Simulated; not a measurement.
A set of 12 reactions (group exchange), with CCSD(T)/CBS values in kJ/mol:

```csv
reaction,ΔE
`B[SiH2]B[SiH2]C` + `CCCl` → `C[SiH2]CCCl` + `B[SiH2]B`,-1.0
`C=C=C([SiH3])CCl` + `[OH][GeH2][F]` → `[OH][GeH]([F])[SiH3]` + `C=C=CCCl`,-4.3
`O[Si](O)(O)[O][Sn]([Cl])([Cl])[Cl]` + `CNC(C)C` → `CC(C)[NH][Sn]([Cl])([Cl])[Cl]` + `CO[Si](O)(O)O`,56.5
`O[SiH2]S` + `[SiH3]P` → `O[SiH2][SiH2]P` + H₂S,71.4
`N[Si](O)(S)[SeH]` + `C=C(F)[SiH3]` → `C=C(F)[SiH2][SeH]` + `N[SiH](O)S`,7.9
`O/C=N/[SiH3]` + `C[SiH](O)F` → `O[SiH](F)[SiH3]` + `C/N=C/O`,136.0
`C[Si@H](O)O[Si@@H](O)F` + CH₃SH → `C[SiH](O)CS` + `O[SiH](O)F`,132.4
`FC1(S)C=N1` + CH₄ → `CC1(F)C=N1` + H₂S,-25.0
`[NH2][GeH2][O][GeH2][NH2]` + `BC` → `B[CH2][GeH2][NH2]` + `[NH2][GeH2][OH]`,52.7
`N[Si](N)(N)F` + `C=C` → `C=C[Si](N)(N)F` + NH₃,56.5
`N[Si](O)(S)[SeH]` + `[CH3][GaH][F]` → `[CH3][Ga]([F])[SeH]` + `N[SiH](O)S`,-40.6
`N[SiH2][NH][InH2]` + `BN` → `NB[SiH2]N` + `[NH2][InH2]`,131.5
```

Gas-phase electronic energies from the program, PBE0-D4/def2-TZVP geometries. CCSD(T)/CBS is the MP2 limit (def2-TZVPP, def2-QZVPP) plus CCSD(T) − MP2 in def2-TZVPP, frozen cores. This one scheme is used for every species. Double bonds are as drawn, so ΔE can hold a change between cis and trans. Functionals use def2-TZVPP. B3LYP here is the variant with VWN-RPA as its local correlation; programs differ in this. Elements past krypton have def2 core potentials. For Ga, Ge, In, Se, Sn outer-core shells are correlated without core-valence functions, which leaves a few kJ/mol of doubt a bond. Scalar relativity is left out up to krypton. One conformer a species, not always the lowest. Close contacts that the SMILES don't draw, and that count in the energies: In···N 2.39 Å in `N[SiH2][NH][InH2]`.

(1) Give the mean, mean absolute and largest difference (level minus CCSD(T)/CBS, kJ/mol) for: r2SCAN-D4, B3LYP-D4, ωB97M-V, B2PLYP, PBE, B3LYP, HF/def2-TZVPP, MP2/def2-TZVPP, SCS-MP2/def2-TZVPP, HF/def2-QZVPP, MP2/def2-QZVPP, HF/CBS(def2), MP2/CBS(def2), CCSD/CBS(def2). (Best estimate.)

The largest T1 diagnostic in the set is 0.016, for `[NH2][InH2]` (customary mark 0.02).

CCSD(T)/CBS is a level of theory with its own doubt, and the functionals carry their triple-zeta basis error, so these figures describe this set and don't rank the functionals.

Answers

(1) The calculation gave: 
| level | mean | mean absolute | largest |
| --- | --- | --- | --- |
| r2SCAN-D4 | 0.1 | 2.7 | -10.2 |
| B3LYP-D4 | -0.4 | 4.3 | -14.5 |
| ωB97M-V | 1.4 | 2.7 | 4.9 |
| B2PLYP | 0.0 | 3.6 | -11.2 |
| PBE | -7.2 | 10.5 | -33.4 |
| B3LYP | -2.6 | 5.7 | -23.1 |
| HF/def2-TZVPP | 3.7 | 10.6 | 22.8 |
| MP2/def2-TZVPP | 2.3 | 4.4 | 11.6 |
| SCS-MP2/def2-TZVPP | 2.0 | 4.2 | 9.0 |
| HF/def2-QZVPP | 4.2 | 11.2 | 24.2 |
| MP2/def2-QZVPP | 2.9 | 4.5 | 12.0 |
| HF/CBS(def2) | 4.3 | 11.3 | 24.5 |
| MP2/CBS(def2) | 3.0 | 4.9 | 12.4 |
| CCSD/CBS(def2) | 0.1 | 1.7 | 3.2 |

Wall-clock times of runs on species here (3 to 16 atoms): PBE0-D4/def2-TZVPP single point (45 runs), 0.25 to 11 s each on 2 to 5 threads, plus one NVIDIA H100 GPU for 6 of the runs; B97M-V/def2-TZVPP single point (34 runs), 0.55 to 21 s each on 2 to 5 threads, plus one NVIDIA H100 GPU for 2 of the runs; MP2/def2-QZVPP single point (35 runs), 3.9 to 41 s each on 2 to 5 threads, plus one NVIDIA H100 GPU for 7 of the runs; PBE0-D4/def2-TZVP vibrational analysis (34 runs), 1.7 s to 5 min each on 2 to 5 threads, plus one NVIDIA H100 GPU for 3 of the runs. They ran on various AMD EPYC, Arm Neoverse and Intel Xeon processors (where recorded). Some hosts and some GPUs were shared with other jobs. The program was a development build.
